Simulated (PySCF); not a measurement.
Several orderings of computed values.

Each SMILES stands for a single optimised conformer of the isolated species, non-relativistic unless stated. Electronic properties by PySCF.

Dipoles, sizes and rotational constants follow the conformer. The torsions of the flexible species, by atom-mapped SMILES:
- `[F:1][C:2]([F:3])([F:4])[c:5]1[cH:6][n:7][cH:8][n:9][n:10]1`: F1–C2–C5–C6 -80°
- `[CH2:1]=[CH:2][S:3][CH3:4]`: C1–C2–S3–C4 -1°
- `[N:1]#[C:2][CH2:3][O:4][C:5]([F:6])([F:7])[F:8]`: C2–C3–O4–C5 -71°, C3–O4–C5–F6 -54°
- `[F:1][C:2]([F:3])([F:4])[c:5]1[cH:6][cH:7][n:8][n:9][n:10]1`: F1–C2–C5–C6 -87°
- `[O:1]=[CH:2][c:3]1[cH:4][cH:5][c:6]([F:7])[cH:8][cH:9]1`: O1–C2–C3–C4 0°
- `[O:1]=[C:2]([F:3])[c:4]1[cH:5][cH:6][cH:7][cH:8][cH:9]1`: O1–C2–C4–C5 180°
- `[CH3:1][O:2][CH2:3][O:4][C@H:5]([F:6])[O:7][CH3:8]`: C1–O2–C3–O4 68°, O2–C3–O4–C5 67°, C3–O4–C5–F6 -162°, O4–C5–O7–C8 -174°

The conformers of `CCC(=O)OCCO` aren't listed.

Question: Rank by HOMO energy, highest first (CAM-B3LYP/def2-SVPD at GFN2-xTB geometries).
A. `Clc1ccsc1`
B. `N#CCOC(F)(F)F`
C. `ClC1=CC=CS1`
D. `CC(C)=S`
E. `CCC(=O)OCCO`
F. `C=CSC`
G. `FC(F)(F)c1cncnn1`

Answer: F (-7.51 eV), D (-7.65 eV), C (-8.09 eV), A (-8.27 eV), G (-9.06 eV), E (-9.19 eV), B (-11.74 eV).

Question: Rank by lowest singlet excitation, lowest first (TDDFT CAM-B3LYP/def2-SVPD at GFN2-xTB geometries).
A. `FC(F)(F)C1=NN=NC=C1` (C4H2F3N3)
B. `Clc1ccsc1` (C4H3ClS)
C. `O=Cc1ccc(F)cc1` (C7H5FO)
D. `P#CP` (CH2P2)
E. `FC(F)(F)c1cncnn1` (C4H2F3N3)
F. `N#CCOC(F)(F)F` (C3H2F3NO)
G. `C=CSC` (C3H6S)

Answer: E (3.18 eV), A (3.52 eV), D (3.66 eV), C (3.93 eV), G (5.49 eV), B (5.62 eV), F (7.35 eV).

Question: By how much do the two ends of that ranking differ?

Answer: By 4.17 eV, between `N#CCOC(F)(F)F` and `FC(F)(F)c1cncnn1`.

Question: Rank by HOMO–LUMO gap, lowest first (CAM-B3LYP/def2-SVPD at GFN2-xTB geometries).
A. `N#CCOC(F)(F)F`
B. `ClC1=CC=CS1`
C. `FC(F)(F)c1cncnn1`
D. `FC(F)(F)c1ccnnn1`

Answer: C (7.42 eV), D (7.62 eV), B (8.33 eV), A (12.14 eV).

Question: By how much do the two ends of that ranking differ?

Answer: By 4.72 eV, between `N#CCOC(F)(F)F` and `FC(F)(F)c1cncnn1`.

Question: Rank by electronic spatial extent ⟨r²⟩ about the centre of nuclear charge, lowest first (CAM-B3LYP/def2-SVPD at GFN2-xTB geometries).
A. `FC(F)(F)OCC#N`
B. `C(=S)(C)C`
C. `FC(F)(F)c1cncnn1`
D. `ClC1=CC=CS1`

Answer: B (407 bohr²), D (790 bohr²), A (861 bohr²), C (1268 bohr²).

Question: By how much do the two ends of that ranking differ?

Answer: By 861 bohr², between `FC(F)(F)c1cncnn1` and `CC(C)=S`.

Question: Rank by dipole moment, highest first (CAM-B3LYP/def2-SVPD at GFN2-xTB geometries).
A. `O=Cc1ccc(F)cc1`
B. `CC(C)=S`
C. `C=CSC`
D. `n1cnnc(C(F)(F)F)c1`

Answer: B (2.99 D), D (2.61 D), A (2.32 D), C (1.23 D).

Question: Rank by smallest rotational constant, highest first (GFN2-xTB).
A. `P#CP` (CH2P2)
B. `FC(F)(c1cncnn1)F` (C4H2F3N3)
C. `c1c(cccc1)C(=O)F` (C7H5FO)
D. `c1(ccsc1)Cl` (C4H3ClS)
E. `CC(C)=S` (C3H6S)
F. `COCO[C@H](F)OC` (C4H9FO3)

Answer: E (3.328 GHz), A (2.838 GHz), D (1.250 GHz), F (1.019 GHz), C (0.929 GHz), B (0.854 GHz).

Question: By how much do the two ends of that ranking differ?

Answer: By 2.474 GHz, between `CC(C)=S` and `FC(F)(F)c1cncnn1`.

Wall-clock times: TDDFT CAM-B3LYP/def2-SVPD (10 runs, 5 to 18 atoms), 10 s to 2.3 min each; TDDFT B3LYP/def2-SVPD (2 runs, 14 to 17 atoms), 35 to 54 s each. They ran on one thread of various Arm Neoverse processors (where recorded). This isn't a like-for-like benchmark. Some hosts were shared with other jobs, which can slow a run.
